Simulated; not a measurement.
Ra2+, 86 electrons, occupied as [Rn].

All-electron calculation, scalar-relativistic Kohn-Sham, PBEsol, spin-unpolarised, spherical densities, finite nucleus; Fermi nuclear charge, rms radius 5.7211 fm. Program: a radial shooting solver on a logarithmic mesh with Libxc functionals.

Energy parts (hartree):
total: -24956.0867
kinetic: 28816.9348
electron-nucleus: -62704.6613
Hartree: 9361.2126
exchange-correlation: -429.5727

Orbitals (lengths in bohr, moments of r in powers of bohr):
orbital,occ.,eigenvalue (hartree),<r^4>
1s,2,-3825.545,2.477e-07
2s,2,-703.5269,0.00003465
2p,6,-593.2775,0.00003025
3s,2,-174.8616,0.001228
3p,6,-143.8721,0.001421
3d,10,-115.0320,0.001093
4s,2,-43.22872,0.02556
4p,6,-33.08271,0.03490
4d,10,-22.21945,0.04485
4f,14,-10.47524,0.05760
5s,2,-9.35599,0.5053
5p,6,-6.32134,0.8444
5d,10,-2.99882,1.974
6s,2,-1.73735,13.95
6p,6,-1.05487,33.53

The highest occupied level is 6p at -28.705 eV. The electron density at the nucleus is 4.841e+06 e/bohr^3 (large components only).

Cost: the calculation behind this needed 0.12 s of wall time on one thread (processor not recorded).
